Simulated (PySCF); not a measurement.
Geometry (Å), X unknown:
```tsv
atom	x	y	z
X1	-0.05	-0.01	-0.44
N2	0.22	0.06	1.97
H3	-0.68	0.19	2.43
H4	0.82	0.83	2.26
H5	0.63	-0.80	2.33
C6	2.09	-0.05	-0.91
H7	2.24	-0.10	-2.00
H8	2.59	-0.92	-0.47
H9	2.60	0.86	-0.55
C10	-1.15	1.87	-0.61
H11	-1.37	2.09	-1.67
H12	-0.56	2.72	-0.21
H13	-2.11	1.82	-0.08
C14	-1.17	-1.89	-0.48
H15	-2.12	-1.80	0.08
H16	-0.59	-2.72	-0.06
H17	-1.43	-2.16	-1.52
```

Total charge 0, multiplicity 1, PBE0-D3(BJ)/def2-SVP geometry.

GIAO shieldings of the other atoms, PBE0, x2c-TZVPall-2c with free s on X and pcSseg-1 elsewhere, two-component X2C with screened spin–orbit coupling, gas phase (PySCF).

```json
{"atoms": "N2", "spin-free (ppm)": "241.0", "with spin–orbit (ppm)": "247.3"}
{"atoms": "C6/C10/C14", "spin-free (ppm)": "196.3", "with spin–orbit (ppm)": "192.8"}
{"atoms": "H3/H4/H5", "spin-free (ppm)": "30.30", "with spin–orbit (ppm)": "30.31"}
{"atoms": "H7/H8/H9/H11/H12/H13/H15/H16/H17", "spin-free (ppm)": "31.68", "with spin–orbit (ppm)": "31.62"}
```

The difference holds spin–orbit coupling.

Problem. What is X, and roughly what is its own shielding with spin–orbit coupling?

Solution. X is indium (In); σ = 3430 ppm at X1. The compound is In(NH3)Me3 (SMILES [CH3][In]([CH3])([CH3])<-[NH3]).

Timing: of two timed runs behind this (inputs of 17 atoms), the shorter took 57 s of wall time and the longer 2.5 min, on one thread of Intel Xeon Platinum 8488C. The hosts were shared, so the times are rough.
